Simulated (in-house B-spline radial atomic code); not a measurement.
# RPA and G0W0 on r2SCAN: Mc3+

Configuration [Rn] 5f14 6d10 7s2, mean-field start r2SCAN. Computed with a B-spline radial code for spherical atoms: all electrons, scalar-relativistic (spin-free one-electron X2C), finite nucleus, each spin shell either full or empty, empty states to l = 9 with an (l + 1/2)⁻⁴ tail; G0W0 by contour deformation at full frequency.

The configuration is carried over from the isoelectronic series.

Without the two-electron picture change, the correlation of inner shells comes somewhat too large for so heavy an element.

Command:
```bash
python run_gw.py task.json out
```
Settings (radii: box in bohr, nucleus in fm):
```
Z                        115
electrons                112
configuration            [Rn] 5f14 6d10 7s2
hamiltonian              x2c
method                   r2scan
lmax                     9
rms_radius               6.10357
spin_polarised           False
box_radius               14.14
intervals                67
ion_configuration        [Rn] 5f14 6d10 7s1
```

Run time, properties included: 30 s on 1 thread of Arm Neoverse N1, on a shared host.

Energies (hartree):

| term | value |
| --- | --- |
| mean-field total | -50564.09084 |
| Hartree-Fock functional on these orbitals | -50548.57064 |
| direct second order | -12.536 |
| second-order exchange | 2.9874 |
| SOSEX correction | 2.8335 |

**Question.** What is the RPA correlation energy, and what remains with SOSEX?

**Answer.** RPA gives -11.068 hartree (-2.69 eV per electron); RPA + SOSEX gives -8.2343, and the second-order doubles -9.5485 hartree (no singles). SOSEX takes back 26 % of the RPA value.

Quasi-particle levels (eV):

```json
{"level": "7s", "occupied": "yes", "mean field": "-43.30", "Σx - vxc": "-3.69", "Σc": "?", "QP weight": "?", "G0W0": "?"}
{"level": "6d", "occupied": "yes", "mean field": "-47.95", "Σx - vxc": "-6.56", "Σc": "-0.35", "QP weight": "0.942", "G0W0": "-54.87"}
{"level": "7p", "occupied": "no", "mean field": "-25.388", "Σx - vxc": "4.31", "Σc": "-1.33", "QP weight": "0.970", "G0W0": "-22.409"}
```

G0W0 = mean field + (Σx - vxc) + Σc, with Σc (partial-wave tail included) taken at the quasi-particle energy. Only the outer levels were computed. Levels of low weight are left out.

**Question.** Where does G0W0 put 7s?

**Answer.** At -48.91 eV, with Σc = -1.92 eV and a quasi-particle weight of 0.958.

**Question.** What does it cost to remove one electron (to [Rn] 5f14 6d10 7s1) by differences of total energies, each species on its own start (correlation terms add to the Hartree-Fock functional)?

**Answer.** r2SCAN 48.24 eV, Hartree-Fock functional 46.35 eV, + RPA 48.71 eV, + RPA + SOSEX 48.27 eV, + second order 50.01 eV.
